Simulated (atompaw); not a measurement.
# H (Z = 1) PAW (atompaw): all-electron and pseudo phase curves

* Element: H
* Generator: atompaw 4.2.0.5
* Type: PAW
* Functional: PBE
* Relativity: non-relativistic
* Frozen core: none
* Valence charge: 1
* Reference configuration: 1s0.5 (charge +0.5)
* Partial waves: 1s (bound): rc 0.70 bohr; 1s channel at 3.85 Ry: rc 0.75 bohr; 2p channel at -0.15 Ry: rc 0.75 bohr; 2p channel at 2.05 Ry: rc 0.75 bohr
* Local potential: vpsmatchnc scheme with l = 2 at 0 Ry, radius 0.70 bohr
* Core correction: none
* Augmentation charge: besselshape compensation charge, radius 0.65 bohr; PAW radius 0.75 bohr; waves and projectors: custom rrkj vanderbiltortho

The phase is arctan(r·u′/u) with u = r·R(r), unwrapped; energies in Ry, scanned from -3 to 5 Ry. A pole is an energy at which the radial function vanishes at the test radius. The pseudo phase is shifted by a multiple of π to meet the all-electron one at the reference energy, and phase errors are pseudo minus all-electron; the curves can meet again beyond the range given. Levels narrower than the energy grid can be missing from the lists of poles.

```tsv
channel	radius (bohr)	reference energy (Ry)	poles, all-electron	poles, pseudo	unbroken range about the reference energy with phases within 0.05 rad	phase error 1 Ry above the reference energy (rad)
s	0.75	-0.93	none	none	the whole range	-0.000
p	0.75	-0.15	none	none	the whole range	+0.000
```

Phases in the p channel:

| E (Ry) | all-electron | pseudo |
| --- | --- | --- |
| -3.00 | 1.098 | 1.098 |
| -2.76 | 1.092 | 1.092 |
| -2.52 | 1.086 | 1.086 |
| -2.28 | 1.080 | 1.080 |
| -2.04 | 1.074 | 1.074 |
| -1.80 | 1.067 | 1.067 |
| -1.56 | 1.060 | 1.060 |
| -1.32 | 1.053 | 1.053 |
| -1.08 | 1.046 | 1.046 |
| -0.84 | 1.038 | 1.038 |
| -0.60 | 1.030 | 1.030 |
| -0.36 | 1.022 | 1.022 |
| -0.12 | 1.014 | 1.014 |
| 0.12 | 1.005 | 1.005 |
| 0.36 | 0.996 | 0.996 |
| 0.60 | 0.986 | 0.986 |
| 0.84 | 0.977 | 0.977 |
| 1.08 | 0.966 | 0.966 |
| 1.32 | 0.956 | 0.956 |
| 1.56 | 0.945 | 0.945 |
| 1.80 | 0.933 | 0.933 |
| 2.04 | 0.921 | 0.921 |
| 2.28 | 0.908 | 0.908 |
| 2.52 | 0.895 | 0.895 |
| 2.76 | 0.881 | 0.881 |
| 3.00 | 0.867 | 0.867 |
| 3.24 | 0.852 | 0.852 |
| 3.48 | 0.836 | 0.836 |
| 3.72 | 0.820 | 0.820 |
| 3.96 | 0.802 | 0.802 |
| 4.20 | 0.784 | 0.784 |
| 4.44 | 0.765 | 0.765 |
| 4.68 | 0.745 | 0.745 |
| 4.92 | 0.724 | 0.724 |

Timing: the atompaw run behind this needed 0.29 s (wall time) on one thread (processor not recorded).
